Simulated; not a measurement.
Born–Oppenheimer molecular dynamics of C₂H₄Al₂ (8 atoms, charge 0, multiplicity 1). It starts from a relaxed structure.

Level of theory: RKS B3LYP/STO-3G.

* ensemble: NVT, Nosé–Hoover chain
* time step: 0.5 fs
* steps asked: 250
* set temperature: 400 K
* thermostat: time constant 50 fs, chain length 5
* temperature schedule: 62 steps to 400 K, then 188 steps to 10 K
* seed: 991724

First frame:

```xyz
8
Properties=species:S:1:pos:R:3
Al -0.944 1.482 -0.308
C 0.006 -0.116 0.017
C 1.335 -0.485 0.206
Al 0.261 -1.898 0.297
H -1.261 1.906 -1.716
H -1.509 2.275 0.839
H 2.227 0.169 0.203
H -0.115 -3.332 0.463
```

Question: What does the run give?

Answer: All steps were run.

```yaml
steps_done: 250
time_covered: 125 fs
mean_temperature_over_the_second_half: 275 K
spread_of_the_potential_energy_over_the_second_half: 9.0 meV per atom
mean_potential_energy_of_the_second_half_above_the_start: 29.2 meV per atom
```

The conserved energy stayed within 0.17 meV per atom of its start (net change 0.082 meV per atom), so the integration is sound. The schedule's set-point averaged 140 K over the second half and the system 275 K, so it lags behind the ramp. A run of 0.12 ps of so small a system gives no equilibrium averages. Limits of this set-up: minimal basis.

Question: What happens to the structure?

Answer: The same pairs are bonded in the first frame and the last. Pairs count as bonded within 1.25 times the sum of covalent radii (0.12 Å more for H–H). This is one draw of velocities; another would differ in detail.

Question: How do temperature and energy run in time?

Answer: 
```tsv
time (fs)	T (K)	potential energy less start (eV)	conserved less start (meV/atom)
0	400	0.000	0.00
6	194	0.161	0.04
12	166	0.184	0.06
18	319	0.073	0.05
24	124	0.232	0.10
30	153	0.216	0.10
36	335	0.093	0.06
42	144	0.260	0.09
48	163	0.254	0.08
54	363	0.123	0.03
60	186	0.283	0.07
66	221	0.267	0.08
72	423	0.132	0.06
78	239	0.290	0.12
84	164	0.353	0.16
90	401	0.172	0.11
96	268	0.268	0.10
102	212	0.304	0.09
108	429	0.118	0.03
114	285	0.185	0.06
120	148	0.262	0.09
```

Time of the run: 4.4 min on 1 thread of Arm Neoverse V1, on a shared host, peak memory 0.079 GiB.
